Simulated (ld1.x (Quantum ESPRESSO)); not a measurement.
**Tc: PAW pseudisation with LDA (PZ), scalar-relativistic reference atom.**

```json
{
 "Element": "technetium",
 "Generator": "ld1.x (Quantum ESPRESSO) 7.5",
 "Type": "PAW",
 "Functional": "LDA (PZ)",
 "Relativity": "scalar-relativistic",
 "Frozen core": "[Kr]",
 "Valence charge": "7",
 "Reference configuration": "4d5 5s1 5p0 (charge +1)",
 "Partial waves": "5s (bound): rcut 1.85, rcutus 2.00 bohr; 5s channel at 0.15 Ry: rcut 1.85, rcutus 2.00 bohr; 5p (bound, empty): rcut 2.05, rcutus 2.75 bohr; 5p channel at 4 Ry: rcut 2.05, rcutus 2.75 bohr; 4d (bound): rcut 1.05, rcutus 1.45 bohr; 4d channel at -0.4 Ry: rcut 1.05, rcutus 1.45 bohr",
 "Local potential": "all-electron potential smoothed inside 1.50 bohr (lloc = -1)",
 "Core correction": "Bessel-smoothed model core inside 1.40 bohr",
 "Augmentation charge": "PSQ, inside the norm-conserving radii"
}
```

All-electron outer shells of the reference configuration (LDA (PZ), scalar-relativistic, ld1.x):

```
shell  level (eV)  outermost node (bohr)  outermost maximum (bohr)
   4p      -53.04                   0.51                      1.03
   4d      -14.31                   0.50                      1.27
   5s      -11.73                   1.27                      2.62
   5p       -7.09                   1.44                      3.24
```

Problem. Does the generator finish with these settings?

Solution. No. ld1.x (Quantum ESPRESSO) 7.5 stopped with "run_pseudo: Errors in PS-KS equation": the pseudo-atom solver did not find the valence states with the expected number of nodes, which is the usual sign of a ghost state. Before that it printed "Warning: n=1, l=0 expected 0 nodes, found 1".

Time and hardware: the run behind this lasted 0.92 s of wall time on one thread (processor not recorded).
